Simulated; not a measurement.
Reactions of C₅H₁₂S, SMILES `CCSC(C)C`.

Isolated molecules relaxed with PBE0-D4/def2-TZVP; ΔE leaves out vibrations. CCSD(T)/CBS is the MP2 limit (def2-TZVPP, def2-QZVPP) plus CCSD(T) − MP2 in def2-TZVPP, frozen cores. This one scheme is used for every species, atoms too. Open shells (•) are unrestricted, without spin–orbit coupling. Spin–orbit coupling would lower the free atoms: a little for C, S. Elements past krypton have def2 core potentials. For Nb outer-core shells are correlated without core-valence functions, so the limit isn't a true one: a few kJ/mol of doubt a bond, and 10 to 20 or more in all where bonds break to atoms. One conformer a species, not always the lowest.

Q: Order these by ΔE at CCSD(T)/CBS, lowest first. (An estimate is asked.)
A. `CCSC(C)C` + `CCCS` → `CCCSCC` + `CC(C)S`
B. `CCSC(C)C` + `[NH]=[Nb]([OH])([OH])[F]` → `C[O][Nb](=[NH])([OH])[F]` + `CCSCC`
C. `CCSC(C)C` → 5 C• + 12 H• + S•

A: A (-4.2 kJ/mol), B (+49.7 kJ/mol), C (+6919.3 kJ/mol).

Largest T1 diagnostic: 0.021, for `[NH]=[Nb]([OH])([OH])[F]`.

Wall-clock times of runs on species here: PBE0-D4/def2-TZVP vibrational analysis (3 runs), 93 s to 3.5 min each. They ran on 4 threads of Arm Neoverse V2 (where recorded). Some shared hosts; development build.
